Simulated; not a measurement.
Reactions of `C[Se][In]([F])[F]`.

Computed with an electronic-structure code on PBE0-D4/def2-TZVP structures; ΔE is electronic, products minus reactants. CCSD(T)/CBS is the MP2 limit (def2-TZVPP, def2-QZVPP) plus CCSD(T) − MP2 in def2-TZVPP, frozen cores. This one scheme is used for every species. DFT in def2-TZVPP. def2 core potentials past Kr. For Ge, In, Se, Ti outer-core shells are correlated without core-valence functions, which leaves a few kJ/mol of doubt a bond. Scalar relativity is left out up to krypton. One conformer a species, not always the lowest.

```
                                                                                           reaction  PBE-D4 (kJ/mol)  PBE0-D4 (kJ/mol)
                                           `C[Se][In]([F])[F]` + H–F → `[F][In]([F])[F]` + `C[SeH]`               81                86
`C[Se][In]([F])[F]` + `[NH2][Ti]([OH])([F])[Cl]` → `C[Se][Ti]([OH])([F])[Cl]` + `[NH2][In]([F])[F]`               67                73
                             `C[Se][In]([F])[F]` + `CC(C)(C)O` → `COC(C)(C)C` + `[F][In]([F])[SeH]`               43                42
                                        `C[Se][In]([F])[F]` + CH₃SH → `C[S][In]([F])[F]` + `C[SeH]`               25                26
                                          `C[Se][In]([F])[F]` + H₂S → `[F][In]([F])[SH]` + `C[SeH]`               24                23
                               `C[Se][In]([F])[F]` + `[F][GeH3]` → `C[Se][GeH2][F]` + `[F][InH][F]`               28                29
                                          `C[Se][In]([F])[F]` + HCl → `[F][In]([F])[Cl]` + `C[SeH]`               18                14
                                               `C[Se][In]([F])[F]` + PH₃ → `C[Se]P` + `[F][InH][F]`               72                74
```

(1) Give the CCSD(T)/CBS values in the same order. (Estimate.)

Largest T1 diagnostic: 0.024, for `[NH2][Ti]([OH])([F])[Cl]`.

Answers

(1) Computed: 84, 67, 44, 27, 25, 34, 15, 81 kJ/mol.

Wall times of runs on species here (2 to 18 atoms): PBE-D4/def2-TZVPP single point (21 runs), 0.2 to 4.4 s each on 2 to 4 threads, plus one NVIDIA H100 GPU for 2 of the runs; PBE0-D4/def2-TZVP vibrational analysis (18 runs), 1.2 s to 2.2 min each on 2 to 4 threads. They ran on various AMD EPYC, Arm Neoverse and Intel Xeon processors (where recorded). Some hosts and some GPUs were shared, and the program was a development build.
